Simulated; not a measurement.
Consider the formal exchange of groups at a Zn–C bond: `F[CH2][ZnH]` + `COB(N)[SiH3]` → `NB([SiH3])[O][ZnH]` + `CCF`.

Gas-phase electronic energies from the program, PBE0-D4/def2-TZVP geometries. CBS: MP2 limit from def2 TZ/QZ plus the TZ coupled-cluster correction, frozen cores. DFT in def2-TZVPP. B3LYP here is the variant with VWN-RPA as its local correlation; programs differ in this. Scalar relativity is left out up to krypton. One conformer a species, not always the lowest. Close contacts that the SMILES don't draw, and that count in the energies: Zn···N 2.18 Å in `NB([SiH3])[O][ZnH]`.

Task: Is it downhill or uphill in electronic energy at CCSD(T)/CBS, and by how much? (Estimate.)

Result: Computed: Downhill: ΔE = -34.6 kcal/mol.

Task: What do these levels give: r2SCAN-D4, PBE0-D4, B3LYP-D4, ωB97M-V, PBE, PBE0, B3LYP, HF/def2-TZVPP, SCS-MP2/def2-TZVPP, HF/def2-QZVPP, MP2/def2-QZVPP, HF/CBS(def2)? (An estimate is asked.)

Result: the program gave: r2SCAN-D4 -32.7, PBE0-D4 -31.1, B3LYP-D4 -29.5, ωB97M-V -31.6, PBE -29.0, PBE0 -31.0, B3LYP -29.2, HF/def2-TZVPP -34.1, SCS-MP2/def2-TZVPP -34.8, HF/def2-QZVPP -34.4, MP2/def2-QZVPP -35.3, HF/CBS(def2) -34.4 kcal/mol.

Largest T1 diagnostic among the species: 0.016.

From PBE to PBE0 (25 % exact exchange), in def2-TZVPP and without D4, ΔE moves by −2.0 kcal/mol. In def2-TZVPP, CCSD(T) changes the Hartree–Fock value by −1.0 kcal/mol (the triples alone add −0.4 kcal/mol) and MP2 changes it by −1.3 kcal/mol.

Wall-clock times of runs on species here (6 to 13 atoms): PBE0-D4/def2-TZVPP single point (4 runs), 1.6 to 4.8 s each; B97M-V/def2-TZVPP single point (3 runs), 5.5 to 14 s each; MP2/def2-QZVPP single point (2 runs), 10 to 16 s each; PBE0-D4/def2-TZVP vibrational analysis (3 runs), 30 s to 3.6 min each. They ran on 2 to 4 threads of various Arm Neoverse and Intel Xeon processors (where recorded). Some hosts were shared, so the times are rough. The program was a development build.
